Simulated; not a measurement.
A geometry optimisation was started from the structure below. CH5Si (intended: SMILES C[SiH2]), bond Si2-H7 stretched by 0.5 A.

```xyz
7

C     -0.8534    -0.0700    -0.0739
Si     1.0030     0.2049    -0.3427
H     -1.4560     0.5310    -0.7460
H     -1.1201    -1.1112    -0.2263
H     -1.1380     0.1960     0.9455
H      1.4575     1.5140     0.1084
H      2.1068    -1.2645     0.3351
```
Charge 0, spin multiplicity 2.

Level of theory: PBE/def2-TZVP, unrestricted.

After 12 energy evaluations the energy has fallen by 0.99 eV and the intended bonds are there. Against the start: Newly counted as bonds: Si2–H7 (1.96 → 1.50 Å). The end point (Cs): minimum.

Final geometry:
Distances (Å): C1–Si2 1.887, C1–H3 1.099, C1–H4 1.099, C1–H5 1.102, Si2–H6 1.500, Si2–H7 1.500; angles (°): Si2–C1–H3 110.9, Si2–C1–H4 110.9, Si2–C1–H5 110.5, H3–C1–H4 108.3, H3–C1–H5 108.1, H4–C1–H5 108.1, C1–Si2–H6 111.8, C1–Si2–H7 111.8, H6–Si2–H7 109.4.

At the end point <S²> = 0.75. Bonds are judged by distance (1.2 times the sum of covalent radii, 1.32 for bridging hydrogen, 1.5 where pieces are held stiffly; atoms across a flat four-ring of two O, N, S or halogen bridges, and doubly bridged s-block atoms, are not joined).
